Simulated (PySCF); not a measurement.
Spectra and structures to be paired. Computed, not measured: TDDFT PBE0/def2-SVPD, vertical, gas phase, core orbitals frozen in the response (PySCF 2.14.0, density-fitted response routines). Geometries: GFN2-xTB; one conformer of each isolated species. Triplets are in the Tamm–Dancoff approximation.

A. `CCC(=C)CC`
B. `O=C1C=C(CF)C(=O)C1`
C. `CCC(=O)[C@@H]1S[C@H]1F`
D. `FC[C@@H]1C[C@H](F)CN1`
E. `FC(F)=C(F)[C@@]1(F)[C@@H]2C[C@@H]21`

Lowest singlet levels (six at most, fewer where fewer were computed) with oscillator strengths:

1. 6.73 eV (f 0.026); 7.11 eV (f 0.333); 7.46 eV (f 0.015); 7.65 eV (f 0.008); 7.79 eV (f 0.027); 7.82 eV (f 0.050); T1 4.40 eV
2. 6.38 eV (f 0.003); 6.99 eV (f 0.015); 7.08 eV (f 0.558); 7.33 eV (f 0.005); 7.48 eV (f 0.002); 7.70 eV (f 0.037); T1 4.33 eV
3. 3.03 eV (f 0.000); 3.83 eV (f 0.000); 5.26 eV (f 0.000); 5.53 eV (f 0.303); 6.07 eV (f 0.001); 6.64 eV (f 0.002); T1 2.60 eV
4. 6.15 eV (f 0.005); 6.46 eV (f 0.004); 7.02 eV (f 0.018); 7.23 eV (f 0.007); 7.45 eV (f 0.009); 7.76 eV (f 0.018); T1 5.99 eV
5. 3.93 eV (f 0.002); 4.61 eV (f 0.000); 5.83 eV (f 0.001); 6.28 eV (f 0.013); 6.64 eV (f 0.006); 6.84 eV (f 0.011); T1 3.44 eV

Question: Match each spectrum to its molecule.

Answer: 1 = A, 2 = E, 3 = B, 4 = D, 5 = C.
- A: S1 at 6.73 eV, HOMO→LUMO+1 (96%); Löwdin shares by element: HOMO carbon 81% or more (atoms not listed hold the other 19%); LUMO carbon 58% or more, hydrogen 13% or more (atoms not listed hold the other 29%); HOMO -7.07 and LUMO 0.50 eV; point group C2.
- B: S1 at 3.03 eV, HOMO→LUMO (97%); Löwdin shares by element: HOMO oxygen 62%, carbon 20% or more (atoms not listed hold the other 17%); LUMO carbon 37% or more, oxygen 29% (atoms not listed hold the other 34%); HOMO -7.71 and LUMO -2.96 eV; point group Cs, 3 of its 6 listed states under f = 0.0005.
- C: S1 at 3.93 eV, HOMO→LUMO (89%); Löwdin shares by element: HOMO sulfur 57%, carbon 15% or more, oxygen 12% (atoms not listed hold the other 15%); LUMO carbon 37% or more, sulfur 27%, oxygen 22%; HOMO -7.23 and LUMO -1.63 eV.
- D: S1 at 6.15 eV, HOMO→LUMO (86%), HOMO→LUMO+1 (9%); Löwdin shares by element: HOMO nitrogen 56%, carbon 25% or more (atoms not listed hold the other 18%); LUMO carbon 32% or more, hydrogen 9% or more (atoms not listed hold the other 59%); HOMO -6.70 and LUMO 0.65 eV.
- E: S1 at 6.38 eV, HOMO→LUMO+1 (77%), HOMO→LUMO+2 (12%); Löwdin shares by element: HOMO carbon 51% or more, fluorine 19% or more (atoms not listed hold the other 30%); LUMO carbon 59% or more, fluorine 8% or more (atoms not listed hold the other 33%); HOMO -7.43 and LUMO 0.00 eV; point group Cs.

Time and hardware: 5 timed runs behind this (TDDFT PBE0/def2-SVPD; inputs of 14 to 18 atoms) needed 34 to 81 s of wall time each (median 44 s), on one thread of Arm Neoverse V1 or Arm Neoverse V2 (where recorded). Some hosts were shared, so the times are rough.
